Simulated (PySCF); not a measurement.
Dipole moment (D) of eight silicon and germanium compounds: PBE beside ωB97X, computed with PySCF for isolated molecules in the bases named; differences from unrounded values. The eight are the first of their class met in an unordered collection, after screening for sound electronic states; none was chosen by its value, except that the dipole had to exceed 0.05 D. Each molecule has one DFT geometry for both levels.

```csv
molecule,basis,ωB97X,PBE,difference
"C3H7ClOSi, SMILES C=C(Cl)[Si@@H](C)O",def2-TZVP,1.41,1.27,-0.14
"C4H5NSi, SMILES N[SiH](C#C)C#C",def2-TZVP,1.29,1.27,-0.01
"CH11NOSi3, SMILES O[Si@@H]([SiH3])CN[SiH3]",def2-TZVP,1.74,1.61,-0.13
"FH6NOSi2, SMILES O[Si@H](F)N[SiH3]",def2-TZVP,2.87,2.71,-0.16
"C₃H₇ClSi, SMILES C[SiH2]/C=C/Cl",def2-TZVP,1.51,1.40,-0.11
"C2H5FN2Si, SMILES N[Si@@H]1C=N[C@@H]1F",def2-TZVP,3.48,3.13,-0.35
"C₄H₇NSi, SMILES N#C/C(=C\[SiH3])C",def2-TZVP,3.97,3.84,-0.13
"C3H10O2Si, SMILES O[C@@H](CO[SiH3])C",def2-TZVP,1.94,1.71,-0.23
```

PBE lies below ωB97X in 8 and above it in 0 of the eight; the mean signed difference is -0.16 and the largest -0.35 D.
